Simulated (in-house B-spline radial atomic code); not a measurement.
Ionisation energies along the 35-electron series, configuration 1s2 2s2 2p6 3s2 3p6 3d10 4s2 4p1/2(2) 4p3/2(3), as differences of self-consistent energies. Dirac energy differences include first-order Breit, QED and recoil terms. NIST's values go from ground level to ground level; the uncertainty of those that are theory runs from under 0.1 % in few-electron ions to several per cent in heavy many-electron ones. Computed with an all-electron radial atomic-structure program (B-spline basis): Dirac-Hartree-Fock, jj configuration that fills j = l - 1/2 first, finite nuclei.

A number in brackets counts the electrons of a j subshell.

```json
{"ion": "Pb47+", "configuration after": "[Ar] 3d10 4s2 4p1/2(2) 4p3/2(2)", "ionisation energy (eV)": "2606.2", "IE/(q+1)² (eV)": "1.1312", "-ε less Coulomb ΔSCF (eV)": "0.60003", "Breit and QED recoil part (eV)": "-2.5832", "tabulated value (eV)": "2605", "tabulated kind": "tabulated theory", "computed minus tabulated (eV)": "1"}
{"ion": "Bi48+", "configuration after": "[Ar] 3d10 4s2 4p1/2(2) 4p3/2(2)", "ionisation energy (eV)": "?", "IE/(q+1)² (eV)": "?", "-ε less Coulomb ΔSCF (eV)": "?", "Breit and QED recoil part (eV)": "?", "tabulated value (eV)": "?", "tabulated kind": "tabulated theory", "computed minus tabulated (eV)": "?"}
{"ion": "Po49+", "configuration after": "[Ar] 3d10 4s2 4p1/2(2) 4p3/2(2)", "ionisation energy (eV)": "?", "IE/(q+1)² (eV)": "?", "-ε less Coulomb ΔSCF (eV)": "?", "Breit and QED recoil part (eV)": "?", "tabulated value (eV)": "?", "tabulated kind": "tabulated theory", "computed minus tabulated (eV)": "?"}
{"ion": "At50+", "configuration after": "[Ar] 3d10 4s2 4p1/2(2) 4p3/2(2)", "ionisation energy (eV)": "2907.6", "IE/(q+1)² (eV)": "1.1179", "-ε less Coulomb ΔSCF (eV)": "0.60524", "Breit and QED recoil part (eV)": "-3.0113", "tabulated value (eV)": "2905", "tabulated kind": "tabulated theory", "computed minus tabulated (eV)": "3"}
{"ion": "Rn51+", "configuration after": "[Ar] 3d10 4s2 4p1/2(2) 4p3/2(2)", "ionisation energy (eV)": "3011.8", "IE/(q+1)² (eV)": "1.1138", "-ε less Coulomb ΔSCF (eV)": "0.60701", "Breit and QED recoil part (eV)": "-3.1637", "tabulated value (eV)": "3010", "tabulated kind": "tabulated theory", "computed minus tabulated (eV)": "2"}
{"ion": "Fr52+", "configuration after": "[Ar] 3d10 4s2 4p1/2(2) 4p3/2(2)", "ionisation energy (eV)": "3117.9", "IE/(q+1)² (eV)": "1.11", "-ε less Coulomb ΔSCF (eV)": "0.6088", "Breit and QED recoil part (eV)": "-3.3212", "tabulated value (eV)": "3115", "tabulated kind": "tabulated theory", "computed minus tabulated (eV)": "3"}
{"ion": "Ra53+", "configuration after": "[Ar] 3d10 4s2 4p1/2(2) 4p3/2(2)", "ionisation energy (eV)": "3225.8", "IE/(q+1)² (eV)": "1.1062", "-ε less Coulomb ΔSCF (eV)": "0.61061", "Breit and QED recoil part (eV)": "-3.4838", "tabulated value (eV)": "3224", "tabulated kind": "tabulated theory", "computed minus tabulated (eV)": "2"}
{"ion": "Ac54+", "configuration after": "[Ar] 3d10 4s2 4p1/2(2) 4p3/2(2)", "ionisation energy (eV)": "3335.6", "IE/(q+1)² (eV)": "1.1027", "-ε less Coulomb ΔSCF (eV)": "0.61243", "Breit and QED recoil part (eV)": "-3.6516", "tabulated value (eV)": "3334", "tabulated kind": "tabulated theory", "computed minus tabulated (eV)": "2"}
{"ion": "Th55+", "configuration after": "[Ar] 3d10 4s2 4p1/2(2) 4p3/2(2)", "ionisation energy (eV)": "3447.3", "IE/(q+1)² (eV)": "1.0993", "-ε less Coulomb ΔSCF (eV)": "0.61427", "Breit and QED recoil part (eV)": "-3.8248", "tabulated value (eV)": "3445", "tabulated kind": "tabulated theory", "computed minus tabulated (eV)": "2"}
```

(1) Fill in the row of Bi48+.

(2) Fill in the row of Po49+.

Results:

(1) ionisation energy (eV): 2704.8; IE/(q+1)² (eV): 1.1265; -ε less Coulomb ΔSCF (eV): 0.60175; Breit and QED recoil part (eV): -2.7211; tabulated value (eV): 2703; computed minus tabulated (eV): 2.

(2) ionisation energy (eV): 2805.3; IE/(q+1)² (eV): 1.1221; -ε less Coulomb ΔSCF (eV): 0.60349; Breit and QED recoil part (eV): -2.8638; tabulated value (eV): 2803; computed minus tabulated (eV): 2.

Time and hardware: 18 timed runs behind this took 0.31 to 0.52 s of wall time each (median 0.48 s), on one thread (processor not recorded).
